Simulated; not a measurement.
Lr77+, configuration [Ar] 3d8.

All-electron calculation, scalar-relativistic Kohn-Sham, PBE, spin-polarised, spherical densities, finite nucleus; open shells are filled with parallel spins first (spin-orbit coupling, left out, can overturn this in heavy ions); Fermi nuclear charge, rms radius 5.95 fm (estimated from 0.836 A^(1/3) + 0.57 fm). Program: a radial shooting solver on a logarithmic mesh with Libxc functionals.

Energy parts (hartree):
part                       energy
total                 -31149.5414
kinetic                40029.9757
electron-nucleus      -74609.9339
Hartree                 3782.6969
exchange-correlation    -352.2802

Orbitals (lengths in bohr, moments of r in powers of bohr; <r^-3> diverges for s and p1/2; r(90%) holds 90 % of the orbital's charge):
orbital  occ.  eigenvalue (hartree)  <r^-3>  r(90%)
1s up       1             -5868.121       -  0.0215
1s down     1             -5868.116       -  0.0215
2s up       1             -1318.864       -  0.0751
2s down     1             -1318.448       -  0.0750
2p up       3             -1089.154   78750  0.0757
2p down     3             -1088.772   78810  0.0756
3s up       1             -487.4497       -   0.178
3s down     1             -486.8711       -   0.178
3p up       3             -423.7298   21470   0.189
3p down     3             -423.1874   21440   0.189
3d up       5             -381.5134    2147   0.176
3d down     3             -380.8408    2144   0.176

The highest occupied level is 3d down at -10363.2 eV. Summed over all electrons, <r^2> = 0.2887 bohr^2, which gives a Langevin (diamagnetic) susceptibility term of -0.229 x 10^-6 cm^3/mol. The spin density at the nucleus is -310.3 e/bohr^3 (1s -38.9, 2s -731.4, 3s 460.0). The electron density at the nucleus is 1.765e+07 e/bohr^3 (large components only). For comparison, the ionisation energy in NIST's Atomic Spectra Database is 10310 eV (theoretical). In exact Kohn-Sham theory the highest level is minus the ionisation energy, but local and semilocal functionals leave it too shallow, through self-interaction and a potential that decays too fast; potentials with the right tail come closer. The density falls to 0.001 e/bohr^3 at r = 0.44 bohr. Spin moment in Bohr magnetons: 2.

Time and hardware: the calculation behind this needed 0.15 s of wall time on one thread (processor not recorded).
